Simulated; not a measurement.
Species: Lr. Configuration: [Rn] 5f14 7s2 7p1. Calculated with a radial shooting solver on a logarithmic mesh with Libxc functionals: scalar-relativistic Kohn-Sham, PBE, spin-unpolarised, spherical densities, finite nucleus; Fermi nuclear charge, rms radius 5.95 fm (estimated from 0.836 A^(1/3) + 0.57 fm).

Unscreened Slater integrals over Kohn-Sham orbitals (cm^-1).

F0(7p,7p): 38130
F2(7p,7p): 20315
F0(7p,7s): 44842
G1(7p,7s): 21930
F0(7p,5f): 50132
F2(7p,5f): 5648.5
G2(7p,5f): 1337.5
G4(7p,5f): 1174.0
F0(7p,6p): 49157
F2(7p,6p): 9057.3
G0(7p,6p): 1439.2
G2(7p,6p): 1943.4
F0(7s,7s): 59396
F0(7s,5f): 76054
G3(7s,5f): 3482.7
F0(7s,6p): 73381
G1(7s,6p): 7631.2
F0(5f,5f): 202550
F2(5f,5f): 100140
F4(5f,5f): 65418
F6(5f,5f): 48073
F0(5f,6p): 151830
F2(5f,6p): 63812
G2(5f,6p): 38858
G4(5f,6p): 28947
F0(6p,6p): 131650
F2(6p,6p): 71753

Derived for the open shells (J is the average intra-shell exchange parameter used in DFT+U). 7p: J = F2/5 = 4063 cm^-1.

The calculation behind this took 5.4 s of wall time on one thread (processor not recorded).
